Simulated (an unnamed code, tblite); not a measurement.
Spin states of RhPh(CO)4 (C10H5O4Rh), formally d⁸, each relaxed with r2SCAN-D4/def2-SVP in the unnamed code. Electronic energies in the gas phase.

In the def2 sets Rh takes a core potential; there is no spin–orbit coupling. The xTB rows come from tblite.

Singlet geometry:

Cartesian coordinates in Å:
```
Rh -0.035 -0.008 1.898
C 0.011 0.018 -0.229
C 0.867 -0.847 -0.930
C 0.887 -0.859 -2.330
C 0.041 -0.019 -3.057
C -0.832 0.827 -2.370
C -0.853 0.842 -0.970
H 1.527 -1.535 -0.393
H 1.568 -1.540 -2.850
H 0.055 -0.030 -4.150
H -1.513 1.483 -2.922
H -1.565 1.502 -0.467
C -0.167 -0.194 3.830
O -0.262 -0.333 4.961
C -0.577 1.863 1.868
O -0.856 2.974 1.834
C 1.904 -0.177 1.836
O 3.047 -0.232 1.762
C -1.262 -1.449 1.491
O -1.983 -2.288 1.187
```

Triplet geometry:

```xyz
20

Rh    1.775    0.523   -0.363
C    -0.225   -0.020    0.038
C    -0.938   -0.639   -1.002
C    -2.236   -1.121   -0.790
C    -2.845   -0.978    0.459
C    -2.146   -0.357    1.498
C    -0.845    0.116    1.290
H    -0.493   -0.751   -1.997
H    -2.772   -1.604   -1.613
H    -3.861   -1.349    0.622
H    -2.613   -0.241    2.482
H    -0.317    0.585    2.127
C     3.589    0.605   -1.153
O     4.647    0.667   -1.582
C     1.873    1.842    1.086
O     1.852    2.625    1.917
C     0.955    1.791   -1.760
O     0.372    1.794   -2.756
C     2.159   -1.169    0.740
O     2.068   -2.317    0.756
```

Run but left out: HF/STO-3G (singlet: restricted singlet, unstable in another Hartree–Fock run and untested here); HF/def2-SVP, MP2/def2-SVP (singlet: restricted singlet, unstable towards broken spin symmetry).

Only these spin states were relaxed.

Estimate which spin state lies lowest at each of these levels, and by how much: GFN1-xTB; GFN2-xTB; PBE-D4/def2-TZVP; r2SCAN-D4/def2-TZVP; PBE0-D4/def2-TZVP; r2SCAN0-D4/def2-TZVP.


| level | triplet − singlet (kcal/mol) | lowest of these | remarks |
| --- | --- | --- | --- |
| GFN1-xTB | 61.3 | singlet | – |
| GFN2-xTB | 55.0 | singlet | – |
| PBE-D4/def2-TZVP | 48.9 | singlet | restricted SCF unstable in HF (singlet) |
| r2SCAN-D4/def2-TZVP | 47.1 | singlet | restricted SCF unstable in HF (singlet) |
| PBE0-D4/def2-TZVP | 48.2 | singlet | restricted SCF unstable in HF (singlet) |
| r2SCAN0-D4/def2-TZVP | 46.1 | singlet | restricted SCF unstable in HF (singlet) |

Change of the triplet − singlet gap on mixing in exact exchange, in kcal/mol: PBE to PBE0 (25 % exact exchange) -0.6; r2SCAN to r2SCAN0 (25 % exact exchange) -1.1. The xTB methods have no term that favours high spin, so they put low spin too low.

```csv
state,donor atoms,mean metal–ligand distance (Å),range (Å),Mulliken spin on the metal (PBE0)
singlet,5,1.981,1.94–2.13,0
triplet,5,2.033,1.96–2.11,1.11
```

⟨S²⟩ at PBE0-D4/def2-TZVP: singlet 0.00 (pure 0.00), triplet 2.02 (pure 2.00).

Wall times with 20 atoms in the input: PBE-D4/def2-TZVP single point in the unnamed code (2 runs), 9.5 to 17 s each on 4 threads; r2SCAN-D4/def2-TZVP single point in the unnamed code (2 runs), 19 to 30 s each on 4 threads; PBE0-D4/def2-TZVP single point in the unnamed code (2 runs), 25 to 45 s each on 4 threads; r2SCAN0-D4/def2-TZVP single point in the unnamed code (2 runs), 36 to 56 s each on 4 threads; r2SCAN-D4/def2-SVP relaxation in the unnamed code (2 runs), 39 s to 3.7 min each on 4 threads. They ran on Intel Xeon 6975P-C. Each time covers all that its run computed. The hosts were shared with other jobs. The unnamed code was a development build.
